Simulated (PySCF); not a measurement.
Isomers of C5H11NSi2, one GFN2-xTB conformer each. Single-point energies are computed at PBE0/pcSseg-1 (PySCF, gas phase, no added dispersion term), electronic only.

Task: Rank them by PBE0/pcSseg-1 energy, lowest first (kJ/mol).
A. `[N:1]#[C:2][CH2:3]/[C:4](=[CH:5]/[SiH3:6])[CH2:7][SiH3:8]` with C2–C3–C4–C5 -115°, C3–C4–C7–Si8 81°
B. `[CH2:1]=[CH:2][SiH2:3][N:4]([SiH3:5])[C:6]1=[CH:7][CH2:8]1` with C1–C2–Si3–N4 -4°, C2–Si3–N4–Si5 91°, Si3–N4–C6–C7 172°
C. `[CH3:1]/[CH:2]=[CH:3]\[Si@@H:4]1[CH:5]=[CH:6][SiH2:7][NH:8]1` with C2–C3–Si4–C5 55°

Result: C (0.0), A (186.2), B (273.2).

As drawn, the lowest has an N–H bond, which the highest lacks; the highest has a three-membered ring, which the lowest lacks. GFN2-xTB itself gives, in the same order: 0.0, 75.8, 110.7. Both levels put the same isomer lowest; measured from each level's own lowest isomer, the values differ by up to 162.5 kJ/mol (C=C[SiH2]N([SiH3])C1=CC1: 110.7 against 273.2).

Task: Which frontier levels, dipoles and rotational constants go with these structures?

Result: 
| SMILES | HOMO (eV, PBE0/pcSseg-1) | LUMO (eV) | dipole (D) | A, B, C (MHz) |
| --- | --- | --- | --- | --- |
| C/C=C\[Si@@H]1C=C[SiH2]N1 | -7.00 | -0.54 | 1.07 | 2256, 1039, 959.0 |
| N#CC/C(=C/[SiH3])C[SiH3] | -7.65 | -0.90 | 3.35 | 1466, 942.2, 643.6 |
| C=C[SiH2]N([SiH3])C1=CC1 | -6.04 | -0.42 | 1.28 | 1581, 1205, 907.1 |

Cost: 3 timed runs behind this (PBE0/pcSseg-1 NMR shielding; inputs of 19 atoms) took 37 to 65 s of wall time each, on one thread of Arm Neoverse V1. The hosts were shared, so the times are rough.
